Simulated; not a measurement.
The numbers below are computed, except where a source is named.
All-electron atom: Rn XV in [Xe] 4f14 5d4.

Level of theory: non-relativistic Kohn-Sham, PBE, spin-polarised, spherical densities, point nucleus; open shells are filled with parallel spins first (spin-orbit coupling, left out, can overturn this in heavy ions); relativity is left out, which matters for an element this heavy (a radial shooting solver on a logarithmic mesh with Libxc functionals).

Energy parts (hartree):
part                       energy
total                 -21809.4827
kinetic                21805.2147
electron-nucleus      -51143.3020
Hartree                 7910.2551
exchange-correlation    -381.6504

Orbitals (lengths in bohr, moments of r in powers of bohr; <r^-3> diverges for s and p1/2):
orbital  occ.  eigenvalue (hartree)  <r^-3>      <r>  <1/r>       <r^4>
1s up       1             -3216.519       -  0.01759  85.44   4.305e-07
1s down     1             -3216.519       -  0.01759  85.45   4.305e-07
2s up       1             -556.5375       -  0.07383  20.20  0.00006818
2s down     1             -556.5054       -  0.07383  20.20  0.00006818
2p up       3             -537.3525   22770  0.06231  20.24  0.00004244
2p down     3             -537.3278   22780  0.06231  20.24  0.00004244
3s up       1             -142.9679       -   0.1849  7.898    0.002245
3s down     1             -142.9540       -   0.1849  7.899    0.002245
3p up       3             -133.7389    5073   0.1756  7.859    0.001963
3p down     3             -133.7252    5073   0.1756  7.859    0.001963
3d up       5             -116.5223   915.2   0.1527  7.802    0.001275
3d down     5             -116.5006   915.1   0.1527  7.802    0.001275
4s up       1             -40.66598       -   0.3994  3.526     0.04584
4s down     1             -40.64329       -   0.3993  3.526     0.04574
4p up       3             -36.52406    1263   0.4004  3.446     0.04800
4p down     3             -36.49920    1263   0.4003  3.446     0.04786
4d up       5             -28.84597   206.3   0.4002  3.284     0.05228
4d down     5             -28.81527   206.3   0.4000  3.285     0.05202
4f up       7             -18.32502   50.17   0.3958  3.015     0.06126
4f down     7             -18.29038   50.28   0.3950  3.019     0.06041
5s up       1             -14.74844       -   0.8246  1.633      0.7850
5s down     1             -14.56768       -   0.8228  1.640      0.7822
5p up       3             -13.17820   301.9   0.8581  1.556      0.9363
5p down     3             -12.99322   304.7   0.8570  1.561      0.9364
5d up       4             -10.42833   43.25   0.9397  1.396       1.396
5d down     0             -10.24110   43.39   0.9408  1.396       1.413

The highest occupied level is 5d up at -283.77 eV. Summed over all electrons, <r^2> = 16.86 bohr^2, which gives a Langevin (diamagnetic) susceptibility term of -13.4 x 10^-6 cm^3/mol. The density falls to 0.001 e/bohr^3 at r = 2.08 bohr. The spin density at the nucleus is -4.581 e/bohr^3 (1s -0.155, 2s -0.778, 3s -0.731, 4s 0.577, 5s -3.494). The electron density at the nucleus is 4.58e+05 e/bohr^3. Spin moment in Bohr magnetons: 4. For comparison, the ionisation energy in NIST's Atomic Spectra Database is 293 eV (theoretical). In exact Kohn-Sham theory the highest level is minus the ionisation energy, but local and semilocal functionals leave it too shallow, through self-interaction and a potential that decays too fast; potentials with the right tail come closer.

Time and hardware: the run behind this took 0.24 s of wall time on one thread (processor not recorded).
